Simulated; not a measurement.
Results of a calculation; reference values are marked as such.
Species: No XCIX. Configuration: [He] 2s2. Level of theory: non-relativistic Kohn-Sham, LDA (Slater exchange, Perdew-Wang correlation), spin-unpolarised, spherical densities, point nucleus; relativity is left out, which matters for an element this heavy (a radial shooting solver on a logarithmic mesh with Libxc functionals).

Unscreened Slater integrals over Kohn-Sham orbitals (eV).

\begin{tabular}{lr}
integral & value \\ \hline
F0(2s,2s) & 411.24 \\
F0(2s,1s) & 574.09 \\
G0(2s,1s) & 59.459 \\
F0(1s,1s) & 1726.5 \\
\end{tabular}

Timing: the calculation behind this took 0.01 s of wall time on one thread (processor not recorded).
